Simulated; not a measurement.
Results of a calculation; reference values are marked as such.
Species: At-. Configuration: [Rn].

Level of theory: scalar-relativistic Kohn-Sham, PBE, spin-polarised, spherical densities, point nucleus; hard spherical wall at 3 bohr (a radial shooting solver on a logarithmic mesh with Libxc functionals).

Energy parts (eV):
part                       energy
total                  -622159.41
kinetic                 711878.18
electron-nucleus      -1563038.59
Hartree                 240240.65
exchange-correlation    -11239.65

Orbitals (lengths in bohr, moments of r in powers of bohr; r(90%) holds 90 % of the orbital's charge):
[
 {"orbital": "1s", "occ.": "2", "eigenvalue (eV)": "-95906.37", "r(90%)": "0.0281", "<r>": "0.01528", "<r^4>": "2.946e-07"},
 {"orbital": "2s", "occ.": "2", "eigenvalue (eV)": "-17355.99", "r(90%)": "0.100", "<r>": "0.06428", "<r^4>": "0.00004189"},
 {"orbital": "2p", "occ.": "6", "eigenvalue (eV)": "-14749.87", "r(90%)": "0.0961", "<r>": "0.05883", "<r^4>": "0.00003570"},
 {"orbital": "3s", "occ.": "2", "eigenvalue (eV)": "-4206.806", "r(90%)": "0.243", "<r>": "0.1659", "<r^4>": "0.001493"},
 {"orbital": "3p", "occ.": "6", "eigenvalue (eV)": "-3467.748", "r(90%)": "0.252", "<r>": "0.1685", "<r^4>": "0.001698"},
 {"orbital": "3d", "occ.": "10", "eigenvalue (eV)": "-2749.958", "r(90%)": "0.237", "<r>": "0.1528", "<r^4>": "0.001305"},
 {"orbital": "4s", "occ.": "2", "eigenvalue (eV)": "-963.0242", "r(90%)": "0.520", "<r>": "0.3633", "<r^4>": "0.03183"},
 {"orbital": "4p", "occ.": "6", "eigenvalue (eV)": "-721.1488", "r(90%)": "0.562", "<r>": "0.3885", "<r^4>": "0.04316"},
 {"orbital": "4d", "occ.": "10", "eigenvalue (eV)": "-452.2907", "r(90%)": "0.604", "<r>": "0.4066", "<r^4>": "0.05673"},
 {"orbital": "4f", "occ.": "14", "eigenvalue (eV)": "-158.1753", "r(90%)": "0.659", "<r>": "0.4185", "<r^4>": "0.08185"},
 {"orbital": "5s", "occ.": "2", "eigenvalue (eV)": "-151.6547", "r(90%)": "1.12", "<r>": "0.7913", "<r^4>": "0.7026"},
 {"orbital": "5p", "occ.": "6", "eigenvalue (eV)": "-82.5067", "r(90%)": "1.30", "<r>": "0.9024", "<r^4>": "1.243"},
 {"orbital": "5d", "occ.": "10", "eigenvalue (eV)": "-6.7817", "r(90%)": "1.72", "<r>": "1.145", "<r^4>": "3.470"},
 {"orbital": "6s", "occ.": "2", "eigenvalue (eV)": "12.0768", "r(90%)": "2.32", "<r>": "1.718", "<r^4>": "12.79"},
 {"orbital": "6p", "occ.": "6", "eigenvalue (eV)": "30.3036", "r(90%)": "2.42", "<r>": "1.835", "<r^4>": "16.17"},
 {"orbital": "5f", "occ.": "0", "eigenvalue (eV)": "51.9043", "r(90%)": "2.35", "<r>": "1.694", "<r^4>": "12.61"},
 {"orbital": "6d", "occ.": "0", "eigenvalue (eV)": "58.7671", "r(90%)": "2.52", "<r>": "1.868", "<r^4>": "19.10"},
 {"orbital": "7s", "occ.": "0", "eigenvalue (eV)": "90.7213", "r(90%)": "2.61", "<r>": "1.829", "<r^4>": "20.21"}
]

The highest occupied level is 6p at 30.304 eV. The density falls to 0.001 e/bohr^3 at r = 2.91 bohr.

Cost: the calculation behind this took 0.41 s on one thread (processor not recorded).
